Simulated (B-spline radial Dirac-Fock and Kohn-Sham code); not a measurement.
In the model described below, an M1 (3s) vacancy in the Bk²⁺ ion, configuration 1s2 2s2 2p6 3s2 3p6 3d10 4s2 4p6 4d10 4f14 5s2 5p6 5d10 5f9 6s2 6p6, inside a Watson sphere of charge -2 and radius 2.7 Å (a model of the Madelung potential; inside it an electron's potential energy is raised by 10.7 eV), lives for 0.033 fs, which corresponds to a natural width of 20.1 eV. Out of 1000 such holes, about 8.0 decay by emitting a photon, 904 by a Coster-Kronig transition that moves the hole within the M shell, and the rest by ordinary Auger emission. The strongest X-ray line is M1-N2 at 4985.7 eV, with 40 % of the radiative rate. The strongest electron group is M1-M3N7 near 1017 eV, with 26 % of the non-radiative rate. The Coster-Kronig yields by final subshell (the deeper hole where both stay in the shell) are M2 0.075, M3 0.605, M4 0.097, M5 0.127. Independent-particle models tend to overestimate Coster-Kronig rates.

Level of theory: independent-particle radiative and Coulomb Auger rates from relativistic LDA hole-state orbitals, with Dirac-Fock energies; an atomic code on a B-spline grid.

Values without a named source are computed, but for edge energies of neutral atoms, which are taken from tables.
